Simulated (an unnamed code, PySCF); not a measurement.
Ga(H)(OH)2(OH2) (GaH₅O₃), SMILES O.[OH][GaH][OH] (of its parts, which are bonded in the computed structure), neutral, multiplicity 1. Atoms are numbered in the order given.

```xyz
9

Ga     0.3958    -0.1164    -0.1896
H      1.2998    -1.3209    -0.5876
O      0.6661     0.8794     1.3047
H      1.5171     0.7859     1.7419
O     -0.6283     0.7955    -1.3797
H     -0.4382     0.6586    -2.3119
O     -1.4457    -0.6432     0.7184
H     -1.9804    -0.1127     0.0989
H     -1.3016    -0.0679     1.4926
```
Charge 0, spin multiplicity 1.

Geometry: ωB97X-D3(BJ)/def2-SVP. Other conformers were not sampled.

Two levels are set side by side: PBE-D3(BJ)/def2-SVP (unnamed code) and ωB97X-D3(BJ)/def2-SVP (PySCF). Each level has its own optimised geometry; the coordinates shown are those of the second. Frequencies come from the Hessian of PySCF at each geometry. Differences are taken from unrounded values.

| quantity | ωB97X-D3(BJ) |
|---|---|
| mean bond length (Å) | 1.398 |
| bond Ga1–O3 (Å) | 1.816 |
| bond Ga1–O5 (Å) | 1.816 |
| bond Ga1–O7 (Å) | 2.120 |
| bond Ga1–H2 (Å) | 1.558 |
| bond O3–H4 (Å) | 0.961 |
| bond O5–H6 (Å) | 0.961 |
| bond O7–H8 (Å) | 0.975 |
| bond O7–H9 (Å) | 0.975 |
| highest harmonic wavenumber (cm⁻¹) | 3946 |
| mean harmonic wavenumber (cm⁻¹) | 1246 |
| zero-point energy (kcal/mol) | 37.41 |

Task: What does PBE-D3(BJ) give, and how far is it from ωB97X-D3(BJ)? (The exact figures need the calculation; the answer reports its results.)

Result: 
| quantity | PBE-D3(BJ) | PBE-D3(BJ) minus ωB97X-D3(BJ) |
|---|---|---|
| mean bond length (Å) | 1.416 | 0.019 |
| bond Ga1–O3 (Å) | 1.837 | 0.021 |
| bond Ga1–O5 (Å) | 1.837 | 0.022 |
| bond Ga1–O7 (Å) | 2.161 | 0.042 |
| bond Ga1–H2 (Å) | 1.567 | 0.009 |
| bond O3–H4 (Å) | 0.973 | 0.012 |
| bond O5–H6 (Å) | 0.973 | 0.012 |
| bond O7–H8 (Å) | 0.991 | 0.016 |
| bond O7–H9 (Å) | 0.991 | 0.016 |
| highest harmonic wavenumber (cm⁻¹) | 3761 | -185 |
| mean harmonic wavenumber (cm⁻¹) | 1196 | -50 |
| zero-point energy (kcal/mol) | 35.90 | -1.51 |

Exact exchange shortens and stiffens bonds; PBE has none. Differences between two approximate levels are no errors against the true value.
